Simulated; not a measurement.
Neutral mendelevium inside a hard spherical wall (all orbitals vanish at R), configuration held at [Rn] 5f13 7s2 and not refilled when levels cross. Calculated with a radial shooting solver on a logarithmic mesh with Libxc functionals: scalar-relativistic Kohn-Sham, PBE, spin-polarised, spherical densities, point nucleus; open shells are filled with parallel spins first (spin-orbit coupling, left out, can overturn this in heavy ions). Eigenvalues in eV for spin up, with the zero of energy where the potential of the charges vanishes at infinity; a dash marks a level that is unbound or too diffuse for the functional's potential to be trusted. A positive occupied level is held by the wall or, in an anion where self-interaction has pushed it up, behind a barrier. The pressure on the wall is -dE/dV.

\begin{tabular}{lrrrrrrrrr}
R (bohr) & E (hartree) & kinetic (hartree) & e(6s) & e(6p) & e(5f) & e(7s) & e(7p, empty) & e(6d, empty) & pressure (GPa) \\ \hline
free & -35654.0108 & 44093.917 & -62.266 & -25.427 & -5.666 & -4.106 & - & -0.394 & 0 \\
20 & -35654.0108 & 44093.917 & -62.266 & -25.427 & -5.666 & -4.106 & -0.810 & -0.393 & < 0.0001 \\
15 & -35654.0108 & 44093.917 & -62.265 & -25.426 & -5.665 & -4.105 & -0.784 & -0.381 & < 0.0001 \\
10 & -35654.0092 & 44093.933 & -62.159 & -25.321 & -5.561 & -4.019 & -0.387 & -0.197 & 0.0363 \\
8 & -35653.9994 & 44094.010 & -61.783 & -24.951 & -5.191 & -3.668 & 0.543 & 0.275 & 0.407 \\
5 & -35653.7822 & 44095.101 & -58.862 & -22.176 & -2.284 & 0.677 & 9.019 & 4.084 & 23.0 \\
4 & -35653.2784 & 44097.379 & -55.396 & -18.988 & 1.311 & 8.161 & 21.658 & 9.080 & 137 \\
3.5 & -35652.5633 & 44100.593 & -51.819 & -15.591 & 5.183 & 17.127 & 35.508 & 14.455 & 402 \\
1.5 & -35568.1751 & 44405.741 & 108.16 & 187.94 & 151.28 & 502.82 & 612.47 & 286.38 & 264000 \\
\end{tabular}

Timing: 9 timed runs behind this needed 0.37 to 0.5 s of wall time each (median 0.45 s), on one thread (processor not recorded).
